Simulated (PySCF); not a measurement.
Gas-phase reaction: 2 CF3Br + C3H5 (allyl) = Br2 + 2 C2HF3 + CH3

Method: PySCF energies plus ideal-gas RRHO corrections (1 bar). S°(298 K) at PBE0/def2-TZVP differs from the NASA 1993 table for C3H5 (allyl) (-17 J/mol/K); whether the harmonic model or the table's entry is off was not settled. † marks an energy on the PBE0/def2-TZVP geometry and frequencies; other levels use their own. MP2 and CCSD(T) freeze the core. 6-31G* has spherical d functions here. Open shells (unrestricted): C3H5 (allyl) (multiplicity 2), CH3 (multiplicity 2); the rest are closed-shell singlets. B3LYP is the form with VWN-RPA correlation. Br: all electrons, no relativistic terms. MP2 isn't extrapolated to the basis-set limit; its ΔH°(298 K) is 334.0 kJ in def2-SVP and 323.5 kJ in def2-TZVPP. CCSD(T) isn't extrapolated to the basis-set limit; its ΔH°(298 K) is 331.3 kJ in def2-SVP and 322.5 kJ in def2-TZVPP. The harmonic model lacks anharmonicity and excited electronic states, which grow with temperature; levels with a mode under 35 cm⁻¹ are left out. Warning, spin contamination: C3H5 (allyl) (CCSD(T)/def2-SVP†, HF/def2-TZVP†, MP2/def2-TZVPP†).

```json
[
 {"level": "B3LYP/6-31G*", "ΔE electronic, kJ": "324", "ΔH°(298 K), kJ": "316", "ΔS°(298 K), J/K": "172", "ΔG°(2000 K), kJ": "-20"},
 {"level": "CCSD(T)/def2-SVP†", "ΔE electronic, kJ": "338", "ΔH°(298 K), kJ": "331", "ΔS°(298 K), J/K": "170", "ΔG°(2000 K), kJ": "-1"},
 {"level": "HF/def2-TZVP†", "ΔE electronic, kJ": "315", "ΔH°(298 K), kJ": "308", "ΔS°(298 K), J/K": "170", "ΔG°(2000 K), kJ": "-24"},
 {"level": "M06-2X/def2-TZVP†", "ΔE electronic, kJ": "317", "ΔH°(298 K), kJ": "310", "ΔS°(298 K), J/K": "170", "ΔG°(2000 K), kJ": "-22"},
 {"level": "MP2/def2-TZVPP†", "ΔE electronic, kJ": "331", "ΔH°(298 K), kJ": "323", "ΔS°(298 K), J/K": "170", "ΔG°(2000 K), kJ": "-8"},
 {"level": "PBE/def2-SVP", "ΔE electronic, kJ": "336", "ΔH°(298 K), kJ": "328", "ΔS°(298 K), J/K": "172", "ΔG°(2000 K), kJ": "-7"},
 {"level": "PBE0/def2-TZVP", "ΔE electronic, kJ": "326", "ΔH°(298 K), kJ": "319", "ΔS°(298 K), J/K": "170", "ΔG°(2000 K), kJ": "-13"},
 {"level": "r2SCAN/def2-TZVP†", "ΔE electronic, kJ": "344", "ΔH°(298 K), kJ": "337", "ΔS°(298 K), J/K": "170", "ΔG°(2000 K), kJ": "5"},
 {"level": "LDA/def2-TZVP†", "ΔE electronic, kJ": "369", "ΔH°(298 K), kJ": "362", "ΔS°(298 K), J/K": "170", "ΔG°(2000 K), kJ": "30"},
 {"level": "ωB97M-V/def2-TZVP†", "ΔE electronic, kJ": "332", "ΔH°(298 K), kJ": "324", "ΔS°(298 K), J/K": "170", "ΔG°(2000 K), kJ": "-7"},
 {"level": "ωB97X-V/def2-TZVP†", "ΔE electronic, kJ": "338", "ΔH°(298 K), kJ": "331", "ΔS°(298 K), J/K": "170", "ΔG°(2000 K), kJ": "-1"}
]
```
ΔH° is lowest at HF/def2-TZVP† and highest at LDA/def2-TZVP†. No reference value is set beside these.
